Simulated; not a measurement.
Species: Fr4+. Configuration: [Xe] 4f14 5d10 6p3 7p2 (not the ground configuration).

Method: scalar-relativistic Kohn-Sham, PBE, spin-polarised, spherical densities, finite nucleus; open shells are filled with parallel spins first (spin-orbit coupling, left out, can overturn this in heavy ions); Fermi nuclear charge, rms radius 5.6951 fm; computed with a radial shooting solver on a logarithmic mesh with Libxc functionals.

Energy parts (eV):
total: -659640.17
kinetic: 758774.93
electron-nucleus: -1651877.64
Hartree: 245052.07
exchange-correlation: -11589.53

Orbitals (lengths in bohr, moments of r in powers of bohr; r(max) is where P^2 peaks):
| orbital | occ. | eigenvalue (eV) | r(max) | <r^4> | <1/r> |
|---|---|---|---|---|---|
| 1s up | 1 | -101365.1 | 0.008955 | 2.625e-07 | 111.3 |
| 1s down | 1 | -101365.0 | 0.008955 | 2.625e-07 | 111.3 |
| 2s up | 1 | -18591.25 | 0.05254 | 0.00003691 | 26.21 |
| 2s down | 1 | -18591.19 | 0.05254 | 0.00003690 | 26.21 |
| 2p up | 3 | -15731.90 | 0.04426 | 0.00003194 | 22.50 |
| 2p down | 3 | -15731.80 | 0.04426 | 0.00003194 | 22.50 |
| 3s up | 1 | -4628.055 | 0.1483 | 0.001310 | 9.697 |
| 3s down | 1 | -4627.971 | 0.1483 | 0.001310 | 9.697 |
| 3p up | 3 | -3821.718 | 0.1497 | 0.001506 | 8.639 |
| 3p down | 3 | -3821.623 | 0.1497 | 0.001506 | 8.639 |
| 3d up | 5 | -3059.572 | 0.1221 | 0.001158 | 8.065 |
| 3d down | 5 | -3059.483 | 0.1221 | 0.001158 | 8.065 |
| 4s up | 1 | -1161.685 | 0.3316 | 0.02745 | 4.208 |
| 4s down | 1 | -1161.543 | 0.3317 | 0.02744 | 4.207 |
| 4p up | 3 | -897.5952 | 0.3519 | 0.03734 | 3.748 |
| 4p down | 3 | -897.4451 | 0.3519 | 0.03733 | 3.748 |
| 4d up | 5 | -610.8659 | 0.3561 | 0.04830 | 3.381 |
| 4d down | 5 | -610.6983 | 0.3561 | 0.04827 | 3.381 |
| 4f up | 7 | -299.6392 | 0.3142 | 0.06398 | 3.020 |
| 4f down | 7 | -299.4564 | 0.3142 | 0.06388 | 3.021 |
| 5s up | 1 | -276.4152 | 0.7037 | 0.5553 | 1.843 |
| 5s down | 1 | -275.9998 | 0.7038 | 0.5534 | 1.843 |
| 5p up | 3 | -198.1936 | 0.7817 | 0.9260 | 1.593 |
| 5p down | 3 | -197.7364 | 0.7819 | 0.9147 | 1.595 |
| 5d up | 5 | -111.6044 | 0.9035 | 2.127 | 1.287 |
| 5d down | 5 | -110.7490 | 0.9021 | 2.039 | 1.297 |
| 6s up | 0 | -77.7203 | 1.527 | 12.08 | 0.8008 |
| 6s down | 0 | -74.6054 | 1.512 | 11.80 | 0.8101 |
| 6p up | 3 | -57.5696 | 1.775 | 22.98 | 0.6767 |
| 6p down | 0 | -54.1259 | 1.769 | 22.41 | 0.6799 |
| 6d up | 0 | -35.4440 | 2.277 | 70.76 | 0.5153 |
| 7p up | 2 | -25.8443 | 3.666 | 313.1 | 0.3447 |

The highest occupied level is 7p up at -25.844 eV. The configuration is held as typed, so some empty levels lie below it. Summed over all electrons, <r^2> = 66.66 bohr^2, which gives a Langevin (diamagnetic) susceptibility term of -52.8 x 10^-6 cm^3/mol. Spin moment in Bohr magnetons: 5.

The calculation behind this needed 0.4 s on one thread (processor not recorded).
